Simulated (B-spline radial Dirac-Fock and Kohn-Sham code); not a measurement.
What relativity does to the binding energies of Cf⁹⁰⁺

System: Cf⁹⁰⁺ in the configuration [He] 2s2 2p4.

Both columns are ΔSCF binding energies of the configuration average from a radial B-spline solver: non-relativistic Hartree-Fock with a point nucleus, and Dirac-Fock with a finite nucleus and the Coulomb interaction alone, averaged over the two j levels with weights 2j+1.

```
shell  Hartree-Fock (eV)  Dirac-Fock (eV)  shift (eV)  shift (%)
   1s           125536.8         147047.8   +21511.03     +17.14
   2s            29690.4          36195.9    +6505.51     +21.91
   2p            29306.9          31904.4    +2597.44      +8.86
```

Relativity binds 1s, 2s, 2p more strongly, among those listed most of all 2s in relative terms.

Values without a named source are computed, but for edge energies of neutral atoms, which are taken from tables.
